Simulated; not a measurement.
Basis-set extrapolation for C2H7NOSi, SMILES `CN1C[SiH]1O` (PBE0-D4/def2-TZVP geometry, frozen core). Multiplicity 1, RHF reference.

```json
{"": "HF", "def2-TZVPP": "-498.164326", "def2-QZVPP": "-498.183998"}
{"": "MP2 correlation", "def2-TZVPP": "-0.910049", "def2-QZVPP": "-0.975167"}
{"": "CCSD(T) correlation", "def2-TZVPP": "-0.983622", "def2-QZVPP": "not run"}
```

Energies in hartree. Use E(X) = E(∞) + A·exp(−7.88·√X) for Hartree–Fock and E(X) = E(∞) + B·X^(−2.97) for correlation, with X = 3 and 4, and add CCSD(T) minus MP2 of the smaller set to the MP2 limit.

Task: What is the CCSD(T) energy at the basis-set limit?

Result: HF limit: -498.183998 + (-0.019672) × 0.13774 = -498.18671. MP2 limit: -0.975167 + (-0.065118) × 0.74074 = -1.02340. Higher-order term: -0.983622 − (-0.910049) = -0.07357. Total: -499.28368 hartree, 85.2 kcal/mol below CCSD(T)/def2-TZVPP.

Wall-clock times of runs on this molecule (12 atoms): PBE0-D4/def2-TZVPP single point, 1.6 s; PBE0-D4/def2-TZVP vibrational analysis, 85 s. They ran on 4 threads of Intel Xeon 6985P-C. The hosts were shared with other jobs. The program was a development build.
